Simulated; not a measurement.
C₃H₆BBr, SMILES `C=C(Br)BC`. Total charge 0; spin multiplicity 1.

Z-matrix (Å, degrees):
```
C
B 1 1.548
H 1 1.102 2 105.7
H 1 1.092 2 113.5 3 115.3
H 1 1.091 2 114.5 3 -116.7
C 2 1.548 1 125.1 3 93.4
H 2 1.201 1 120.8 3 -84.0
Br 6 1.909 2 119.5 1 0.1
C 6 1.333 2 122.3 1 179.8
H 9 1.084 6 123.6 2 -179.1
H 9 1.085 6 118.5 2 0.7
```

What are the harmonic wavenumbers in cm⁻¹ at PBE0-D4/def2-TZVP (finite differences of forces, unscaled)? (Estimate.)

Computed: 59, 95, 168, 338, 375, 429, 517, 565, 710, 803, 930, 935, 997, 1040, 1138, 1235, 1325, 1416, 1429, 1457, 1654, 2584, 3007, 3095, 3147, 3152, 3246.

Is this a minimum?

Yes, all 27 modes are real.

Give the ideal-gas thermochemistry at 298.15 K and 1 bar (rigid rotor, harmonic oscillator; point group C1, symmetry number 1).

Zero-point energy 214.4 kJ/mol; H(298) − E = 234.8 kJ/mol; entropy 351.0 J/(mol·K), of which translation 169.8, rotation 114.8, vibration 66.3; G(298) − E = 130.1 kJ/mol. Modes under 100 cm⁻¹ are hindered rotations or soft bends, so the harmonic entropy is rough.

And at 400, 500, 600, 800 and 1000 K?


```json
{"T (K)": "400", "H − E (kJ/mol)": "246.4", "S (J/mol/K)": "384.3", "G − E (kJ/mol)": "92.6"}
{"T (K)": "500", "H − E (kJ/mol)": "259.8", "S (J/mol/K)": "414.1", "G − E (kJ/mol)": "52.7"}
{"T (K)": "600", "H − E (kJ/mol)": "274.8", "S (J/mol/K)": "441.5", "G − E (kJ/mol)": "9.9"}
{"T (K)": "800", "H − E (kJ/mol)": "308.6", "S (J/mol/K)": "490.0", "G − E (kJ/mol)": "-83.4"}
{"T (K)": "1000", "H − E (kJ/mol)": "346.3", "S (J/mol/K)": "532.0", "G − E (kJ/mol)": "-185.7"}
```

Rotational constants (cm⁻¹)?

0.1421, 0.07832, 0.05095.

Wall times of runs on this molecule (11 atoms): PBE0-D4/def2-TZVP relaxation, 70 s; PBE0-D4/def2-TZVP vibrational analysis, 2.3 min. They ran on 4 threads of virtual AMD Turin. The hosts were shared with other jobs. The program was a development build.
